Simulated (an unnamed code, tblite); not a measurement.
Removing an electron: AlH2(OiPr) (C₃H₉AlO). Charge 0, multiplicity 1. Geometry: r2SCAN-D4/def2-SVP. The unnamed code, gas phase; energy differences of separate SCF runs; the oxidised species was run as a doublet alone.

Cartesian coordinates in Å:
```
Al 2.1882 0.3590 0.8527
H 3.4701 -0.3459 1.4532
H 2.0670 1.9301 0.6346
O 0.9090 -0.6875 0.4498
C -0.3960 -0.6594 -0.0848
C -0.3748 -0.1287 -1.5137
C -1.3255 0.1474 0.8144
H -0.7565 -1.7068 -0.1075
H -0.0454 0.9248 -1.5270
H -1.3743 -0.1795 -1.9745
H 0.3195 -0.7190 -2.1316
H -1.3034 -0.2479 1.8418
H -1.0124 1.2054 0.8397
H -2.3655 0.1080 0.4529
```

The xTB rows come from tblite.

```csv
level,−HOMO (eV),vertical IE (eV),−LUMO (eV),HOMO–LUMO gap (eV)
GFN1-xTB,11.72,14.57,5.82,5.90
PBE-D4/def2-TZVP,6.35,9.29,1.70,4.64
CAM-B3LYP-D4/def2-TZVP,9.17,10.00,0.03,9.14
```

Question: Estimate the rows for GFN2-xTB, PBE0-D4/def2-TZVP.

Answer: 
```json
{"level": "GFN2-xTB", "−HOMO (eV)": "10.88", "vertical IE (eV)": "13.76", "−LUMO (eV)": "6.05", "HOMO–LUMO gap (eV)": "4.83"}
{"level": "PBE0-D4/def2-TZVP", "−HOMO (eV)": "7.75", "vertical IE (eV)": "9.71", "−LUMO (eV)": "0.94", "HOMO–LUMO gap (eV)": "6.82"}
```

Relaxing the oxidised species (r2SCAN-D4/def2-SVP) changes its energy by -0.28 eV at PBE-D4/def2-TZVP, so the adiabatic ionisation energy to this nearest minimum is 9.02 eV. At PBE0-D4/def2-TZVP it is 9.34 eV.   Raw xTB energy differences between charge states are shifted by several eV; the methods need an empirical correction for them.

Time and hardware: AMD EPYC 7R13. CAM-B3LYP-D4/def2-TZVP single point in the unnamed code (2 runs), 3.9 to 18 s each on 2 threads. The hosts were shared, and the unnamed code was a development build.
